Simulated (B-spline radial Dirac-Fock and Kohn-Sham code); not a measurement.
## X-ray scattering factor of Sm⁺

System: samarium as Sm⁺, configuration 1s2 2s2 2p6 3s2 3p6 3d10 4s2 4p6 4d10 4f6 5s2 5p6 6p1 (an excited configuration).

The run's input, task.json:

```json
{"items": [{
  "Z": 62,
  "q": 1,
  "cfg": [[1, 0, 2], [2, 0, 2], [2, 1, 6], [3, 0, 2], [3, 1, 6], [3, 2, 10], [4, 0, 2], [4, 1, 6], [4, 2, 10], [4, 3, 6], [5, 0, 2], [5, 1, 6], [6, 1, 1]],
  "A": 152,
  "rrms": 5.0819,
  "do": ["scatter"],
  "s": [0.0, 0.05, 0.1, 0.15, 0.2, 0.25, 0.3, 0.35, 0.4, 0.45, 0.5, 0.6, 0.7, 0.8, 0.9, 1.0, 1.1, 1.2, 1.4, 1.6, 1.8, 2.0, 2.5, 3.0, 3.5, 4.0, 5.0, 6.0],
  "pz": [0, 0.1, 0.15, 0.22, 0.32, 0.47, 0.68, 1.0, 1.5, 2.2, 3.2, 4.7, 6.9, 10.0, 15.0, 22.0, 32.0, 47.0, 69.0, 100.0, 150.0],
  "hv_scatter": [1000, 5000, 17479.3, 20000, 50000, 100000, 200000, 1000000]
}]}
```

Launch: `python xray_run.py task.json out`

These are calculated numbers from an atomic code on a B-spline grid; the model is Dirac-Fock densities. f₀ is the Fourier transform of the spherical electron density, S the Waller-Hartree incoherent function, and s = sin θ/λ. The electron scattering factor follows from the Mott-Bethe formula f_e = 0.023934 Å⁻¹·(Z − f₀)/s².

```
s (Å⁻¹)      f₀       S  f_e (Å)
      0  61.000   0.000        –
   0.05  59.825   1.494   20.823
    0.1  57.257   3.851   11.351
   0.15  54.212   6.424    8.284
    0.2  50.858   9.020    6.667
   0.25  47.421  11.456    5.583
    0.3  44.150  13.726    4.747
   0.35  41.174  15.830    4.069
    0.4  38.514  17.748    3.513
   0.45  36.134  19.478    3.057
    0.5  33.985  21.046    2.682
    0.6  30.215  23.844    2.113
    0.7  27.002  26.367    1.709
    0.8  24.282  28.705    1.411
    0.9  22.030  30.887    1.181
      1  20.201  32.923    1.000
    1.1  18.727  34.812    0.856
    1.2  17.522  36.543    0.739
    1.4  15.613  39.504    0.566
    1.6  14.007  41.858    0.449
    1.8  12.499  43.755    0.366
      2  11.064  45.341    0.305
    2.5   8.094  48.472    0.206
      3   6.265  50.827    0.148
    3.5   5.275  52.653    0.111
      4   4.671  54.096    0.086
      5   3.725  56.184    0.056
      6   2.872  57.534    0.039
```

f₀ starts at the number of electrons, 61, and has fallen to half at s ≈ 0.59 Å⁻¹. The sum of ⟨r²⟩ over the electrons is 70.92 bohr². For an ion f_e diverges as s goes to zero, because of the net charge.
